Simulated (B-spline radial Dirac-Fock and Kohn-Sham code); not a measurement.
Magnetic form factor of the 6d shell of Th

System: the Th atom in the configuration 1s2 2s2 2p6 3s2 3p6 3d10 4s2 4p6 4d10 4f14 5s2 5p6 5d10 6s2 6p6 6d4 (not the ground configuration).

Method: Dirac-Fock orbitals of the configuration average with a finite nucleus. Computed with a radial finite-basis atomic code. ⟨j_K⟩ is the integral of the 6d radial density with the spherical Bessel function j_K(4πsr), s = sin θ/λ.

```csv
s (Å⁻¹),⟨j0⟩,⟨j2⟩,⟨j4⟩
0,1.0000,0.0000,0.0000
0.05,0.7740,0.0846,0.0041
0.1,0.3755,0.1940,0.0348
0.15,0.1083,0.2080,0.0775
0.2,-0.0056,0.1598,0.1023
0.25,-0.0322,0.0992,0.1041
0.3,-0.0235,0.0500,0.0905
0.35,-0.0068,0.0181,0.0703
0.4,0.0066,0.0012,0.0495
0.45,0.0139,-0.0052,0.0315
0.5,0.0158,-0.0054,0.0177
0.6,0.0110,0.0009,0.0022
0.7,0.0038,0.0064,-0.0017
0.8,-0.0008,0.0079,-0.0004
0.9,-0.0021,0.0066,0.0021
1,-0.0016,0.0043,0.0040
1.1,-0.0002,0.0021,0.0047
1.2,0.0010,0.0005,0.0045
1.4,0.0023,-0.0006,0.0027
1.6,0.0020,-0.0002,0.0009
```

Radial moments of the shell: ⟨r²⟩ = 14.25, ⟨r⁴⟩ = 407.8, ⟨r⁶⟩ = 21270 in powers of bohr.
